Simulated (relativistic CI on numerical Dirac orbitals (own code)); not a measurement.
## Energy levels of Lv14+

Calculated at this level of theory: Dirac-Coulomb-Breit CI, orbitals from a KLI potential per configuration, model QED, unscaled Slater integrals (own radial code, finite nucleus).

Configuration list (outside the closed core [Xe] 4f14 5d10 5f14 6s2): 6p⁶6d², 6p⁶6d7s, 6p⁶7s², 6p⁶6d6f, 6p⁵6d³, 6p⁶6d7p, 6p⁶6f², 6p⁶7s7p, 6p⁶5g², 6p⁶6f7s, 6p⁶6d5g, 6p⁶5g7s, 6p⁶6d6g, 6p⁶7p², 6p⁵6d²6f. Double excitations out of closed p, d and f shells are left out; levels of such configurations are missing from the list, as are those of other unlisted configurations, and high levels can miss mixing partners. These lack a partner that the ground configuration has and come out too high: 6p⁵6d²6f.

The lowest level is 6p⁶6d² ³F2, with 75 % of that term; Hund's rules for 6p⁶6d² give ³F with J = 2, in agreement.

```csv
No.,Configuration,Term,J,E (eV),%,Next component (%),Landé g
1,6p⁶6d²,³F,2,0.0000,75,22 ¹D,0.761
2,6p⁶6d²,³P,0,3.2944,73,26 ¹S,
3,6p⁶6d²,³F,3,7.2691,99,1 6p⁵6d²6f ³F,1.082
4,6p⁶6d²,³P,2,8.8117,48,32 ¹D,1.175
5,6p⁶6d²,¹G,4,9.3067,64,35 ³F,1.087
6,6p⁶6d²,³P,1,9.3947,99,1 6p⁵6d²6f ³P,1.500
7,6p⁶6d²,³F,4,15.8370,64,35 ¹G,1.161
8,6p⁶6d²,³P,2,16.9137,49,45 ¹D,1.227
9,6p⁶6d²,¹S,0,20.7950,73,26 ³P,
10,6p⁶6d7s,³D,1,34.8873,100,,0.498
11,6p⁶6d7s,³D,2,35.5620,71,28 ¹D,1.118
12,6p⁶6d7s,³D,3,42.7320,100,,1.333
13,6p⁶6d7s,¹D,2,44.1723,71,29 ³D,1.047
14,6p⁶6d7p,³F°,2,53.2895,73,21 ¹D°,0.767
15,6p⁶6d7p,³D°,1,54.4552,52,29 ¹P°,0.813
16,6p⁵6d³(2D),³D°,2,61.0685,26,23 ⁵F°,1.123
17,6p⁵6d³(4F),⁵D°,1,61.7241,34,21 ⁵F°,1.012
18,6p⁶6d7p,³P°,2,61.8174,43,37 ³D°,1.277
19,6p⁶6d7p,³F°,3,61.9463,44,29 ¹F°,1.114
20,6p⁵6d³(4F),⁵D°,0,62.4229,62,34 ³P°,
21,6p⁵6d³(2D),³F°,3,63.2710,23,16 ³G°,1.074
22,6p⁵6d³(4F),⁵F°,3,66.8020,34,29 ⁵D°,1.304
23,6p⁵6d³(4P),⁵S°,2,67.6479,33,19 ⁵P°,1.640
24,6p⁵6d³(4F),⁵F°,4,67.8840,31,30 ⁵G°,1.225
25,6p⁵6d³(2G),³F°,2,68.5593,42,33 ⁵D°,1.031
26,6p⁵6d³(4F),⁵D°,1,69.0112,39,38 ³D°,0.956
27,6p⁵6d³,³G°,5,69.3562,28,27 ³H°,1.183
28,6p⁵6d³(2H),³G°,3,69.3944,44,27 ³F°,0.991
29,6p⁵6d³(2G),³F°,4,69.4436,30,17 ¹G°,1.125
30,6p⁵6d³(4P),³P°,0,69.7377,46,28 ⁵D°,
31,6p⁵6d³(2G),³H°,6,70.0244,45,21 ³I°,1.141
32,6p⁶7s²,¹S,0,70.3610,99,1 6p⁶7p² ¹S,
33,6p⁵6d³(4F),³G°,4,70.9634,31,16 ³F°,1.116
34,6p⁵6d³(2P),³S°,1,71.1320,34,28 ³P°,1.595
35,6p⁵6d³(2G),³G°,3,71.2129,23,20 ³F°,1.158
36,6p⁵6d³(4P),³D°,2,71.2472,32,25 ¹D°,1.198
37,6p⁵6d³(4F),³G°,3,71.6473,42,31 6p⁶6d6f ³G°,0.854
38,6p⁵6d³(2G),³G°,5,72.7623,34,28 ¹H°,1.101
39,6p⁶6d6f,³F°,2,72.9352,37,21 ¹D°,0.832
40,6p⁵6d³(4P),⁵D°,4,73.4405,37,22 ³G°,1.235
41,6p⁵6d³(4P),³P°,2,74.3534,38,17 ³D°,1.301
42,6p⁵6d³(2H),³G°,4,74.7256,27,14 ³F°,1.126
43,6p⁶6d6f,³H°,4,75.0001,55,18 ¹G°,0.948
44,6p⁵6d³(2F),³D°,2,75.0842,26,18 ⁵S°,1.327
45,6p⁶6d6f,³D°,1,75.2113,30,22 6p⁵6d³ ³D°,0.871
46,6p⁶6d6f,³G°,4,75.5323,26,19 6p⁵6d³ ³G°,1.108
47,6p⁶6d6f,³F°,3,75.6400,19,16 6p⁵6d³ ³D°,1.192
48,6p⁵6d³(4F),⁵G°,5,75.6824,26,25 ⁵F°,1.187
49,6p⁵6d³(2D),³D°,3,75.9559,32,27 ⁵P°,1.300
50,6p⁵6d³(4F),³D°,2,76.4300,27,18 ³F°,1.140
51,6p⁵6d³(4F),⁵G°,6,76.7066,53,26 ³I°,1.189
52,6p⁵6d³(2F),³G°,5,76.7553,33,21 6p⁶6d6f ³H°,1.124
53,6p⁶6d7p,³D°,2,77.1034,43,20 ¹D°,1.071
54,6p⁵6d³(2D),³P°,1,77.5016,64,14 ⁵D°,1.444
55,6p⁵6d³(2D),³D°,3,77.6172,45,20 ¹F°,1.170
56,6p⁵6d³(2D),³F°,4,77.7868,44,23 ³G°,1.175
57,6p⁶6d7p,³P°,1,77.9156,50,37 ³D°,1.077
58,6p⁶6d7p,³F°,3,77.9342,47,34 ¹F°,1.096
59,6p⁵6d³(2H),³I°,7,78.0678,100,,1.142
60,6p⁵6d³(4F),³G°,5,78.1222,33,20 ³H°,1.146
61,6p⁶6d7p,³P°,0,78.5050,95,3 6p⁵6d³ ³P°,
62,6p⁵6d³,³D°,1,79.1071,28,23 ³P°,0.832
63,6p⁵6d³(2D),³F°,3,79.1282,30,25 ³D°,1.207
64,6p⁶6d6f,³F°,3,79.5526,33,26 6p⁵6d³ ³F°,1.193
65,6p⁶6d6f,³P°,2,79.6593,20,19 6p⁵6d³ ³P°,1.263
66,6p⁵6d³(2D),³P°,0,79.7350,72,12 ⁵D°,
67,6p⁶6d6f,¹G°,4,79.7436,19,19 6p⁵6d³ ³G°,1.042
68,6p⁵6d³(2F),¹G°,4,79.9961,35,17 ⁵D°,1.129
69,6p⁵6d³(4P),³D°,1,80.1069,68,9 ¹P°,0.798
70,6p⁵6d³(2H),³H°,6,80.1179,67,26 ¹I°,1.115
```

Energies count from the lowest computed level; ° marks odd parity. Percentages are summed over parent terms; the parents shown are those of the largest component, closed shells are left out there.

The mean weight of the leading LS term, summed over parents, in these 70 levels is 48 %, and that of the leading jj configuration (from the same eigenvectors) 85 %, so jj coupling describes them better and the LS labels are nominal.

At this charge energies of transitions that change n are usually good to better than 1 %, and those within a shell (Δn = 0) to a few per cent. Terms inside the open d or f shell come out 10 to 20 % too wide with unscaled integrals. Levels and lines within the n = 5 or 6 shells can be off by up to 10 % or somewhat more, and those that change n by about 2 %, since core polarisation is missing.

LS names give the leading component of a level, which can be under half, so a name can repeat, a term be missing and a line seem to break the LS rules.

Timing: the calculation behind this took 3.6 s on one thread of Arm Neoverse N1. The host was shared with other jobs, which can slow a run.
